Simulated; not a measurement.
All-electron atom: Fm XII in [Xe] 4f14 5d10 5f9 6s1 6p1 (not the ground configuration). Method: non-relativistic Kohn-Sham, PBE, spin-polarised, spherical densities, point nucleus; open shells are filled with parallel spins first (spin-orbit coupling, left out, can overturn this in heavy ions); relativity is left out, which matters for an element this heavy; computed with a radial shooting solver on a logarithmic mesh with Libxc functionals.

Normalised radial functions P(r) = r R(r), r in bohr:

r,5p down,5d up,5f down
0.0006681,0.0011,0.0000,0.0000
0.001029,0.0026,0.0000,0.0000
0.001585,0.0061,0.0001,0.0000
0.002442,0.0138,0.0002,0.0000
0.003761,0.0307,0.0008,0.0000
0.005793,0.0657,0.0027,0.0000
0.008923,0.1324,0.0090,0.0001
0.01374,0.2428,0.0280,0.0007
0.02117,0.3795,0.0800,0.0034
0.03261,0.4381,0.2003,0.0146
0.04983,0.2181,0.4008,0.0542
0.07676,-0.3393,0.5635,0.1703
0.1182,-0.5862,0.3124,0.4065
0.1821,0.2566,-0.4709,0.6380
0.2805,0.8402,-0.7170,0.4398
0.4321,-0.5279,0.4613,-0.3966
0.6656,-1.4764,1.3806,-1.1323
1.025,-0.6714,0.8184,-0.9855
1.579,-0.0803,0.1557,-0.3903
2.432,-0.0017,0.0067,-0.0548
3.747,0.0000,0.0000,-0.0015

5p down: eigenvalue -421.37 eV, 3 radial nodes at r = 0.0601, 0.165, 0.381 bohr, <r> = 0.679 bohr, 90 % of the charge inside 0.959 bohr. 5d up: eigenvalue -316.86 eV, 2 radial nodes at r = 0.143, 0.378 bohr, <r> = 0.734 bohr, 90 % of the charge inside 1.06 bohr. 5f down: eigenvalue -179.45 eV, 1 radial node at r = 0.362 bohr, <r> = 0.884 bohr, 90 % of the charge inside 1.33 bohr.

Time and hardware: the run behind this took 0.2 s of wall time on one thread (processor not recorded).
